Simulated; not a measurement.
Relaxation of trans-Fe(CN)2(en)2 (C₆H₁₆FeN₆) with RKS r2SCAN-D4/def2-SVP.

```sh
$ dft run in.yaml --threads 2 --pin off --events-out ev --progress --plain --max-ram 22528MiB --backend cuda --devices 0, --max-vram 18GiB
```

```yaml
crystal:
  periodic: [false, false, false]
  atoms:
    - {symbol: Fe, position_ang: [-0.001610, -0.000870, -0.003050]}
    - {symbol: C, position_ang: [-0.000020, -0.001430, 1.881910]}
    - {symbol: N, position_ang: [0.005600, 0.003270, 3.039980]}
    - {symbol: C, position_ang: [-0.001370, -0.001650, -1.888090]}
    - {symbol: N, position_ang: [-0.001410, -0.010780, -3.046270]}
    - {symbol: N, position_ang: [2.261040, 0.219020, 0.044720]}
    - {symbol: C, position_ang: [2.544850, 1.596680, -0.357940]}
    - {symbol: C, position_ang: [1.588220, 2.548490, 0.364150]}
    - {symbol: N, position_ang: [0.212440, 2.262720, -0.044160]}
    - {symbol: H, position_ang: [2.534480, 0.079150, 1.016150]}
    - {symbol: H, position_ang: [2.787370, -0.430000, -0.534820]}
    - {symbol: H, position_ang: [3.583540, 1.888330, -0.140940]}
    - {symbol: H, position_ang: [2.373460, 1.669290, -1.435540]}
    - {symbol: H, position_ang: [1.657730, 2.373700, 1.441460]}
    - {symbol: H, position_ang: [1.877870, 3.588670, 0.151340]}
    - {symbol: H, position_ang: [0.074770, 2.540350, -1.014690]}
    - {symbol: H, position_ang: [-0.439220, 2.785340, 0.535650]}
    - {symbol: N, position_ang: [-2.262820, -0.218890, 0.043150]}
    - {symbol: C, position_ang: [-2.545520, -1.597270, -0.358780]}
    - {symbol: C, position_ang: [-1.586220, -2.546880, 0.362930]}
    - {symbol: N, position_ang: [-0.212190, -2.260590, -0.050710]}
    - {symbol: H, position_ang: [-2.539130, -0.078340, 1.013570]}
    - {symbol: H, position_ang: [-2.788170, 0.429280, -0.538040]}
    - {symbol: H, position_ang: [-3.583530, -1.890320, -0.141060]}
    - {symbol: H, position_ang: [-2.374590, -1.670380, -1.436620]}
    - {symbol: H, position_ang: [-1.653160, -2.369250, 1.439670]}
    - {symbol: H, position_ang: [-1.875780, -3.587670, 0.154430]}
    - {symbol: H, position_ang: [-0.079370, -2.535150, -1.022780]}
    - {symbol: H, position_ang: [0.442750, -2.784790, 0.524350]}
basis:
  gaussian: {orbitals: def2-SVP}
hamiltonian: {xc: r2scan, dispersion: d4}
scf: {lower_state_search: "off"}
output: {orbitals: {seedname: orbitals}}
relax: {f_tol: 0.03, max_steps: 70}
```

Run time 21 s (2 threads of AMD EPYC 7R13 on a shared host and a share (18 GiB) of an NVIDIA H100 80GB HBM3), peak host memory 0.99 GiB.

Positions (Å) and forces (eV/Å) at steps 1, 2, 3, 4, 5, 7 of 7:

```xyz
29
step=1 energy=-49786.7355 eV
Fe   -0.002   -0.001   -0.003    0.007    0.007    0.004
C     0.000   -0.001    1.882   -0.007   -0.004   -1.892
N     0.006    0.003    3.040    0.010    0.007    2.455
C    -0.001   -0.002   -1.888    0.000    0.015    1.876
N    -0.001   -0.011   -3.046    0.000   -0.016   -2.436
N     2.261    0.219    0.045   -1.209   -0.011   -0.017
C     2.545    1.597   -0.358   -0.389    0.154    0.375
C     1.588    2.548    0.364    0.157   -0.384   -0.378
N     0.212    2.263   -0.044   -0.002   -1.210    0.012
H     2.534    0.079    1.016   -0.011   -0.135    0.146
H     2.787   -0.430   -0.535   -0.050   -0.165   -0.091
H     3.584    1.888   -0.141    0.188    0.095   -0.020
H     2.373    1.669   -1.436    0.029    0.011   -0.332
H     1.658    2.374    1.441    0.008    0.027    0.330
H     1.878    3.589    0.151    0.094    0.186    0.022
H     0.075    2.540   -1.015   -0.134   -0.011   -0.145
H    -0.439    2.785    0.536   -0.169   -0.050    0.092
N    -2.263   -0.219    0.043    1.206    0.000   -0.019
C    -2.546   -1.597   -0.359    0.399   -0.154    0.369
C    -1.586   -2.547    0.363   -0.163    0.384   -0.382
N    -0.212   -2.261   -0.051    0.000    1.207    0.030
H    -2.539   -0.078    1.014    0.012    0.135    0.149
H    -2.788    0.429   -0.538    0.048    0.168   -0.096
H    -3.584   -1.890   -0.141   -0.191   -0.094   -0.017
H    -2.375   -1.670   -1.437   -0.031   -0.009   -0.325
H    -1.653   -2.369    1.440   -0.004   -0.025    0.339
H    -1.876   -3.588    0.154   -0.095   -0.195    0.015
H    -0.079   -2.535   -1.023    0.135    0.012   -0.150
H     0.443   -2.785    0.524    0.160    0.054    0.088
29
step=2 energy=-49787.4452 eV
Fe   -0.001    0.000   -0.002    0.000    0.000   -0.001
C     0.001    0.000    1.900    0.001    0.006    0.270
N     0.006    0.004    3.079   -0.001   -0.003   -0.022
C    -0.001    0.000   -1.904    0.000   -0.005   -0.269
N    -0.001   -0.009   -3.084    0.000    0.003    0.021
N     2.128    0.151    0.036   -0.681   -0.111    0.008
C     2.467    1.523   -0.356   -0.139    0.143    0.133
C     1.515    2.471    0.361    0.143   -0.138   -0.134
N     0.144    2.130   -0.036   -0.107   -0.680   -0.007
H     2.401   -0.019    1.006    0.034   -0.047    0.027
H     2.618   -0.520   -0.557   -0.049   -0.032   -0.040
H     3.513    1.800   -0.127    0.031   -0.054    0.008
H     2.318    1.608   -1.443    0.013   -0.032   -0.084
H     1.596    2.318    1.448   -0.032    0.012    0.083
H     1.790    3.518    0.136   -0.054    0.031   -0.008
H    -0.023    2.406   -1.006   -0.047    0.032   -0.027
H    -0.529    2.616    0.556   -0.033   -0.048    0.040
N    -2.130   -0.151    0.035    0.675    0.111    0.010
C    -2.468   -1.524   -0.356    0.143   -0.141    0.132
C    -1.514   -2.471    0.360   -0.142    0.143   -0.135
N    -0.145   -2.128   -0.041    0.109    0.674   -0.007
H    -2.405    0.019    1.004   -0.032    0.047    0.027
H    -2.619    0.519   -0.560    0.048    0.032   -0.040
H    -3.513   -1.801   -0.126   -0.032    0.055    0.008
H    -2.319   -1.609   -1.443   -0.013    0.031   -0.082
H    -1.594   -2.317    1.447    0.032   -0.014    0.084
H    -1.788   -3.518    0.137    0.054   -0.032   -0.011
H     0.019   -2.401   -1.012    0.048   -0.033   -0.026
H     0.531   -2.616    0.548    0.031    0.048    0.040
29
step=3 energy=-49787.6417 eV
Fe    0.000    0.000   -0.001   -0.001   -0.005    0.003
C     0.001    0.001    1.916    0.003    0.000   -0.024
N     0.005    0.004    3.094   -0.001   -0.001    0.120
C     0.000   -0.001   -1.918   -0.001    0.000    0.026
N    -0.001   -0.010   -3.097    0.001    0.001   -0.120
N     1.998    0.072    0.024    0.213   -0.078    0.089
C     2.385    1.441   -0.350    0.120    0.110   -0.089
C     1.432    2.389    0.354    0.108    0.121    0.089
N     0.066    1.999   -0.024   -0.077    0.212   -0.092
H     2.300   -0.127    0.983    0.065   -0.011   -0.048
H     2.449   -0.604   -0.597    0.012    0.047   -0.014
H     3.437    1.683   -0.102   -0.071   -0.038    0.017
H     2.262    1.532   -1.443    0.000   -0.022    0.039
H     1.521    2.263    1.447   -0.021    0.000   -0.040
H     1.673    3.442    0.109   -0.039   -0.072   -0.017
H    -0.132    2.303   -0.983   -0.011    0.065    0.046
H    -0.612    2.447    0.596    0.046    0.013    0.016
N    -1.999   -0.071    0.024   -0.208    0.075    0.085
C    -2.385   -1.440   -0.350   -0.121   -0.108   -0.088
C    -1.432   -2.388    0.352   -0.107   -0.123    0.091
N    -0.066   -1.998   -0.028    0.073   -0.204   -0.092
H    -2.302    0.128    0.983   -0.064    0.011   -0.045
H    -2.450    0.604   -0.598   -0.013   -0.046   -0.014
H    -3.437   -1.683   -0.101    0.072    0.037    0.017
H    -2.263   -1.531   -1.443    0.001    0.023    0.039
H    -1.519   -2.263    1.446    0.022   -0.001   -0.043
H    -1.672   -3.442    0.107    0.037    0.072   -0.017
H     0.130   -2.299   -0.988    0.011   -0.065    0.050
H     0.614   -2.449    0.589   -0.047   -0.012    0.017
29
step=4 energy=-49787.6512 eV
Fe    0.000    0.000    0.000   -0.001   -0.001   -0.005
C     0.002    0.000    1.923   -0.002    0.003   -0.040
N     0.006    0.003    3.101    0.000   -0.001    0.036
C     0.000   -0.002   -1.922   -0.001   -0.002    0.042
N     0.000   -0.010   -3.101    0.001    0.002   -0.040
N     2.027    0.070    0.020    0.066    0.351   -0.187
C     2.400    1.462   -0.359   -0.177   -0.344    0.145
C     1.454    2.405    0.360   -0.339   -0.182   -0.143
N     0.063    2.028   -0.020    0.340    0.066    0.189
H     2.389   -0.152    0.953   -0.048    0.051   -0.046
H     2.452   -0.583   -0.643    0.001    0.033    0.006
H     3.451    1.702   -0.119    0.037    0.006    0.002
H     2.256    1.548   -1.449    0.032   -0.010   -0.005
H     1.539    2.260    1.450   -0.009    0.034    0.006
H     1.690    3.457    0.121    0.008    0.037   -0.001
H    -0.160    2.391   -0.953    0.050   -0.051    0.046
H    -0.592    2.450    0.643    0.035    0.003   -0.008
N    -2.027   -0.070    0.020   -0.063   -0.342   -0.181
C    -2.401   -1.461   -0.359    0.175    0.336    0.142
C    -1.454   -2.405    0.359    0.335    0.185   -0.146
N    -0.064   -2.027   -0.021   -0.335   -0.071    0.185
H    -2.389    0.153    0.954    0.048   -0.050   -0.044
H    -2.453    0.584   -0.642   -0.002   -0.029    0.006
H    -3.451   -1.701   -0.118   -0.038   -0.005    0.001
H    -2.257   -1.546   -1.449   -0.033    0.007   -0.005
H    -1.539   -2.261    1.449    0.007   -0.033    0.009
H    -1.691   -3.456    0.118   -0.005   -0.037    0.000
H     0.157   -2.386   -0.956   -0.047    0.047    0.045
H     0.591   -2.452    0.639   -0.032    0.001   -0.009
29
step=5 energy=-49787.6699 eV
Fe    0.000    0.000    0.000    0.000    0.001    0.001
C     0.001    0.000    1.921    0.002    0.002    0.066
N     0.005    0.003    3.100   -0.001   -0.001   -0.055
C     0.000   -0.001   -1.922   -0.001   -0.003   -0.066
N     0.000   -0.009   -3.101    0.000    0.002    0.055
N     2.025    0.083    0.005    0.019    0.000    0.044
C     2.401    1.463   -0.359   -0.027   -0.035    0.002
C     1.455    2.405    0.361   -0.035   -0.026   -0.002
N     0.077    2.026   -0.004    0.000    0.019   -0.045
H     2.367   -0.136    0.945   -0.001   -0.004   -0.027
H     2.462   -0.571   -0.649   -0.019    0.008    0.006
H     3.452    1.700   -0.113    0.002    0.006   -0.002
H     2.267    1.556   -1.450    0.007    0.022    0.001
H     1.547    2.271    1.451    0.022    0.008   -0.001
H     1.689    3.458    0.116    0.006    0.002    0.003
H    -0.143    2.369   -0.945   -0.004   -0.001    0.027
H    -0.579    2.460    0.649    0.009   -0.019   -0.006
N    -2.026   -0.083    0.005   -0.018    0.000    0.042
C    -2.401   -1.462   -0.359    0.027    0.035    0.002
C    -1.454   -2.405    0.360    0.034    0.025   -0.002
N    -0.077   -2.025   -0.007   -0.001   -0.018   -0.046
H    -2.368    0.136    0.946    0.001    0.004   -0.026
H    -2.463    0.571   -0.648    0.019   -0.007    0.006
H    -3.453   -1.700   -0.113   -0.002   -0.006   -0.002
H    -2.269   -1.555   -1.450   -0.008   -0.021    0.002
H    -1.546   -2.272    1.450   -0.021   -0.008   -0.001
H    -1.689   -3.457    0.114   -0.006   -0.002    0.002
H     0.141   -2.365   -0.948    0.004    0.000    0.027
H     0.580   -2.461    0.644   -0.009    0.020   -0.005
29
step=7 energy=-49787.6709 eV
Fe    0.000    0.000    0.000    0.000    0.000    0.000
C     0.001    0.000    1.922    0.000    0.000    0.001
N     0.002    0.000    3.101    0.000    0.000   -0.002
C     0.000   -0.001   -1.922    0.000    0.000   -0.001
N     0.000   -0.003   -3.101    0.000    0.000    0.002
N     2.024    0.081    0.002    0.007    0.001   -0.001
C     2.399    1.461   -0.360   -0.003    0.001   -0.004
C     1.453    2.403    0.360    0.001   -0.002    0.004
N     0.075    2.024   -0.002    0.001    0.006    0.001
H     2.376   -0.144    0.937   -0.001   -0.001    0.001
H     2.450   -0.571   -0.660    0.000    0.000   -0.001
H     3.450    1.699   -0.115   -0.003   -0.002    0.000
H     2.266    1.559   -1.451    0.000   -0.001    0.002
H     1.551    2.271    1.451   -0.001    0.000   -0.002
H     1.688    3.455    0.115   -0.002   -0.003    0.000
H    -0.151    2.376   -0.937   -0.001   -0.001   -0.001
H    -0.579    2.449    0.660    0.000    0.000    0.001
N    -2.024   -0.081    0.003   -0.006   -0.001   -0.001
C    -2.399   -1.460   -0.360    0.003   -0.001   -0.004
C    -1.453   -2.403    0.360   -0.001    0.002    0.004
N    -0.075   -2.024   -0.003   -0.001   -0.006    0.001
H    -2.375    0.144    0.938    0.001    0.001    0.001
H    -2.451    0.571   -0.659    0.000    0.000   -0.001
H    -3.450   -1.699   -0.114    0.003    0.002    0.000
H    -2.267   -1.558   -1.450    0.000    0.001    0.002
H    -1.551   -2.271    1.451    0.001    0.000   -0.001
H    -1.689   -3.455    0.115    0.002    0.003    0.000
H     0.151   -2.375   -0.938    0.001    0.001   -0.001
H     0.579   -2.449    0.658    0.000    0.000    0.001
```

The restricted singlet is unstable towards broken spin symmetry in Hartree–Fock (as tested in another run); at r2SCAN-D4/def2-SVP this wasn't settled.
